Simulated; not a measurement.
Consider the ligand exchange at a Ge–C bond: `[SiH3][C](=S)[GeH3]` + `CBS` → `CB[S][GeH3]` + `[SiH3]C=S`.

Isolated molecules relaxed with PBE0-D4/def2-TZVP; ΔE leaves out vibrations. CBS: MP2 limit from def2 TZ/QZ plus the TZ coupled-cluster correction, frozen cores. Functionals use def2-TZVPP. B3LYP here is the variant with VWN-RPA as its local correlation; programs differ in this. For Ge outer-core shells are correlated without core-valence functions, which leaves a few kJ/mol of doubt a bond. Scalar relativity is left out up to krypton. One conformer a species, not always the lowest.

```json
{"level": "r2SCAN-D4", "ΔE (kcal/mol)": "-12.9"}
{"level": "B3LYP-D4", "ΔE (kcal/mol)": "-12.7"}
{"level": "MP2/def2-TZVPP", "ΔE (kcal/mol)": "-12.0"}
{"level": "CCSD/CBS(def2)", "ΔE (kcal/mol)": "-12.6"}
```

(1) What does CCSD(T)/CBS give? (An estimate is asked.)

Largest T1 diagnostic among the species: 0.015.

Results:

(1) The calculation gave: -12.1 kcal/mol. The listed levels differ from it by -0.8, -0.6, 0.1, -0.5 kcal/mol.

The D4 term adds +0.8 kcal/mol with B3LYP and +0.4 kcal/mol with PBE0; it sums over pairs of atoms, weighted by their polarisabilities, and B3LYP, whose exchange is more repulsive, gets the larger term. In def2-TZVPP, CCSD(T) changes the Hartree–Fock value by +3.6 kcal/mol (the triples alone add +0.5 kcal/mol) and MP2 changes it by +3.7 kcal/mol. From PBE to PBE0 (25 % exact exchange), in def2-TZVPP and without D4, ΔE moves by −0.8 kcal/mol.

CCSD(T)/CBS has its own doubt, a few kJ/mol and more with outer-core shells, so smaller differences from it don't rank the levels.

Wall times of runs on species here (7 to 11 atoms): PBE0-D4/def2-TZVPP single point (4 runs), 2.2 to 4 s each on 2 to 4 threads; r2SCAN-D4/def2-TZVPP single point (4 runs), 2.9 to 7 s each on 2 to 4 threads; PBE0-D4/def2-TZVP relaxation (4 runs), 15 to 46 s each on 2 to 4 threads; PBE0-D4/def2-TZVP vibrational analysis (2 runs), 59 to 62 s each on 2 threads. They ran on Arm Neoverse V1 or Intel Xeon Platinum 8488C (where recorded). Some hosts were shared with other jobs. The program was a development build.
